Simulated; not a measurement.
**A basis-limit estimate, worked out**

An elementary step of CH₆BClO, singlet (CH₅BO ([BH2][O][CH3]) + HCl → BH₂Cl ([BH2][Cl]) + CH₄O ([CH3][OH]) (still joined by a long B–O bond); bonds formed: B1–Cl7, O2–H6; bonds broken: H6–Cl7; bonds weakened to dative contacts: B1–O2). “Start” is the structure reached by relaxing down from the saddle towards the reactants; PBE0-D4/def2-TZVP structures. The saddle:

| atom | x (Å) | y (Å) | z (Å) |
| --- | --- | --- | --- |
| B1 | -0.8456 | 0.6839 | -0.5926 |
| O2 | -0.2874 | 0.1260 | 0.6358 |
| C3 | 0.3835 | -1.1313 | 0.5364 |
| H4 | -0.7340 | 0.0289 | -1.5833 |
| H5 | -1.7036 | 1.4891 | -0.4252 |
| H6 | 0.5608 | 1.0838 | 0.4551 |
| Cl7 | 0.9805 | 2.0659 | -0.5833 |
| H8 | 0.8150 | -1.3557 | 1.5108 |
| H9 | -0.3388 | -1.9021 | 0.2682 |
| H10 | 1.1697 | -1.0884 | -0.2217 |

Program: an electronic-structure code. Basis: def2-TZVPP and def2-QZVPP. Cores are frozen in the correlated methods.

Energies in eV:

| quantity | saddle | start |
| --- | --- | --- |
| Hartree–Fock, triple zeta (X = 3) | -16339.25847 | -16340.68500 |
| Hartree–Fock, quadruple zeta (X = 4) | -16339.79058 | -16341.23189 |
| MP2 correlation, X = 3 | -20.37170 | -19.79895 |
| MP2 correlation, X = 4 | -21.94801 | -21.35602 |
| CCSD(T) correlation, X = 3 | -22.36166 | -21.87230 |

Work out the barrier at the basis limit: extrapolate Hartree–Fock as E(X) = E∞ + A exp(−7.88 √X) and the MP2 correlation as E(X) = E∞ + B X^−2.97 (the exponents that Neese and Valeev fitted for def2-TZVPP and QZVPP), then add CCSD(T) − MP2 in triple zeta.

Each step is linear, so take the differences first (saddle − start): Hartree–Fock 1.42653 (X = 3) and 1.44131 (X = 4); MP2 correlation -0.57275 and -0.59199; CCSD(T) correlation -0.48936.
Two points give E∞ = E(4) + w [E(4) − E(3)], with w = 1/(exp(7.88 (2 − √3)) − 1) = 0.1377 for Hartree–Fock and w = 1/((4/3)^2.97 − 1) = 0.7407 for the correlation.
Hartree–Fock: 1.44131 + 0.1377 × 0.01478 = 1.4433 eV.
MP2 correlation: -0.59199 + 0.7407 × (-0.01924) = -0.6062 eV.
CCSD(T) − MP2: -0.48936 − (-0.57275) = 0.0834 eV.
Sum: 1.4433 + (-0.6062) + 0.0834 = 0.9205 eV, or 21.23 kcal/mol. Plain CCSD(T) in triple zeta gives 0.9372 eV, so the larger basis shifts the result by -0.0167 eV.

T1 diagnostic: at most 0.013.

Hydrogen chloride, the by-product of chloride precursors, can attack films and sites by steps of this kind.

Labels in which every atom is bracketed show which atoms are joined, not bond orders.

For scale, one of the runs: CCSD(T)/def2-TZVPP, 219 basis functions, launched by `dft run in.yaml --threads 4 --pin off --events-out ev --progress --plain --max-ram 9574MiB`. Time: 88 s of wall clock on 4 CPU threads of an Intel Xeon; the host was shared. Peak host memory: 3.4 GiB.
